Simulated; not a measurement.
Results of a calculation; reference values are marked as such.
O3+, 5 electrons, occupied as [He] 2s2 2p1.

Level of theory: scalar-relativistic Kohn-Sham, OLYP, spin-polarised, spherical densities, finite nucleus; open shells are filled with parallel spins first; Fermi nuclear charge, rms radius 2.6991 fm (a radial shooting solver on a logarithmic mesh with Libxc functionals).

Energy parts (hartree):
total: -71.28380
kinetic: 71.26699
electron-nucleus: -157.48677
Hartree: 21.70815
exchange-correlation: -6.77218

Orbitals (lengths in bohr, moments of r in powers of bohr):
orbital	occ.	eigenvalue (hartree)	<r^4>
1s up	1	-21.59336	0.007456
1s down	1	-21.56265	0.007354
2s up	1	-2.98092	2.159
2s down	1	-2.85934	2.338
2p up	1	-2.43665	2.151
2p down	0	-2.30721	2.431
3s up	0	-0.95768	87.18

The highest occupied level is 2p up at -66.305 eV. Summed over all electrons, <r^2> = 3.393 bohr^2, which gives a Langevin (diamagnetic) susceptibility term of -2.69 x 10^-6 cm^3/mol. The spin density at the nucleus is 0.0815 e/bohr^3 (1s -0.4313, 2s 0.5128). For comparison, the ionisation energy in NIST's Atomic Spectra Database is 77.414 eV (measured). In exact Kohn-Sham theory the highest level is minus the ionisation energy, but local and semilocal functionals leave it too shallow, through self-interaction and a potential that decays too fast; potentials with the right tail come closer. The density falls to 0.001 e/bohr^3 at r = 2.34 bohr. The electron density at the nucleus is 328.1 e/bohr^3 (large components only).

Timing: the calculation behind this needed 0.08 s of wall time on one thread (processor not recorded).
